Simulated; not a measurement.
Mt, configuration [Rn] 5f14 6d6 7s2 7p1 (a chosen configuration; the ground configuration is not known).

Method: scalar-relativistic Kohn-Sham, HCTH/407, spin-polarised, spherical densities, finite nucleus; open shells are filled with parallel spins first (spin-orbit coupling, left out, can overturn this in heavy ions); Fermi nuclear charge, rms radius 6.02 fm (estimated from 0.836 A^(1/3) + 0.57 fm); computed with a radial shooting solver on a logarithmic mesh with Libxc functionals.

Energy parts (eV):
| part | energy |
|---|---|
| total | -1186657.05 |
| kinetic | 1534281.48 |
| electron-nucleus | -3129523.72 |
| Hartree | 426761.75 |
| exchange-correlation | -18176.56 |

Orbitals (lengths in bohr, moments of r in powers of bohr; <r^-3> diverges for s and p1/2; r(90%) holds 90 % of the orbital's charge):
| orbital | occ. | eigenvalue (eV) | r(90%) | <r^-3> | <r> | <1/r> |
|---|---|---|---|---|---|---|
| 1s up | 1 | -178420.6 | 0.0196 | - | 0.01034 | 174.4 |
| 1s down | 1 | -178420.6 | 0.0196 | - | 0.01034 | 174.4 |
| 2s up | 1 | -35857.13 | 0.0685 | - | 0.04336 | 41.21 |
| 2s down | 1 | -35857.00 | 0.0685 | - | 0.04336 | 41.21 |
| 2p up | 3 | -27479.67 | 0.0708 | 101800 | 0.04306 | 30.22 |
| 2p down | 3 | -27479.55 | 0.0708 | 101800 | 0.04306 | 30.22 |
| 3s up | 1 | -9539.241 | 0.167 | - | 0.1129 | 14.79 |
| 3s down | 1 | -9539.179 | 0.167 | - | 0.1129 | 14.79 |
| 3p up | 3 | -7293.839 | 0.182 | 26480 | 0.1216 | 11.81 |
| 3p down | 3 | -7293.776 | 0.182 | 26480 | 0.1216 | 11.81 |
| 3d up | 5 | -5848.247 | 0.173 | 2424 | 0.1119 | 10.68 |
| 3d down | 5 | -5848.148 | 0.173 | 2424 | 0.1119 | 10.68 |
| 4s up | 1 | -2681.076 | 0.344 | - | 0.2409 | 6.482 |
| 4s down | 1 | -2680.967 | 0.344 | - | 0.2409 | 6.482 |
| 4p up | 3 | -1952.999 | 0.386 | 7597 | 0.2682 | 5.349 |
| 4p down | 3 | -1952.895 | 0.386 | 7597 | 0.2682 | 5.349 |
| 4d up | 5 | -1402.306 | 0.407 | 653.3 | 0.2768 | 4.797 |
| 4d down | 5 | -1402.184 | 0.407 | 653.3 | 0.2768 | 4.797 |
| 4f up | 7 | -878.8407 | 0.401 | 153.2 | 0.2636 | 4.446 |
| 4f down | 7 | -878.7234 | 0.401 | 153.2 | 0.2635 | 4.446 |
| 5s up | 1 | -675.1213 | 0.672 | - | 0.4781 | 3.059 |
| 5s down | 1 | -674.8597 | 0.672 | - | 0.4781 | 3.059 |
| 5p up | 3 | -434.5974 | 0.779 | 2123 | 0.5503 | 2.526 |
| 5p down | 3 | -434.3836 | 0.779 | 2122 | 0.5503 | 2.526 |
| 5d up | 5 | -236.8158 | 0.900 | 159.0 | 0.6241 | 2.149 |
| 5d down | 5 | -236.6133 | 0.900 | 159.1 | 0.6238 | 2.149 |
| 5f up | 7 | -55.3169 | 1.18 | 25.45 | 0.7736 | 1.684 |
| 5f down | 7 | -54.8248 | 1.17 | 25.67 | 0.7688 | 1.691 |
| 6s up | 1 | -117.1612 | 1.41 | - | 0.9988 | 1.358 |
| 6s down | 1 | -116.0480 | 1.40 | - | 0.9930 | 1.368 |
| 6p up | 3 | -55.7659 | 1.80 | 388.0 | 1.255 | 1.042 |
| 6p down | 3 | -53.5432 | 1.78 | 400.7 | 1.244 | 1.054 |
| 6d up | 5 | -10.2602 | 2.83 | 15.38 | 1.867 | 0.6889 |
| 6d down | 1 | -7.2441 | 2.99 | 15.23 | 1.931 | 0.6789 |
| 7s up | 1 | -11.2558 | 3.67 | - | 2.529 | 0.5024 |
| 7s down | 1 | -8.7869 | 4.13 | - | 2.734 | 0.4688 |
| 7p up | 1 | -2.4537 | 6.19 | 28.16 | 4.063 | 0.3112 |
| 7p down | 0 | -2.3284 | 6.35 | 13.92 | 4.566 | 0.2579 |

The highest occupied level is 7p up at -2.454 eV. The density falls to 0.001 e/bohr^3 at r = 4.83 bohr. The spin density at the nucleus is 43.3 e/bohr^3 (1s -1.2, 2s -8.6, 3s 2.8, 4s 4.3, 5s 3.7, 6s -165.5, 7s 207.9). Spin moment in Bohr magnetons: 5. The electron density at the nucleus is 3.072e+07 e/bohr^3 (large components only). Summed over all electrons, <r^2> = 92.15 bohr^2, which gives a Langevin (diamagnetic) susceptibility term of -73 x 10^-6 cm^3/mol.

Time and hardware: the run behind this took 0.58 s (wall time) on one thread (processor not recorded).
